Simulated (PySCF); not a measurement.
C₈H₁₈Te, SMILES CC(C)(C)[Te]C(C)(C)C.

Geometry: B3LYP-D3(BJ)/def2-SVP. The def2 effective core potentials stand for the cores of Te; spin–orbit coupling is left out.

Computed with PBE/def2-SVP run with PySCF.

Computed frontier levels, gap, dipole moment and polarisability:
| Property | Result |
|---|---|
| highest occupied level | -4.37 eV |
| lowest empty level | -0.91 eV |
| orbital gap | 3.47 eV |
| dipole moment | 1.38 D |
| quadrupole, principal values (traceless, Buckingham form, about the centre of nuclear charge) | -4.25, -2.06, 6.31 D·Å |
| mean static polarisability | 133.2 bohr³ (19.73 Å³) |
| polarisability, principal values | 109.1, 122.0, 168.4 bohr³ |
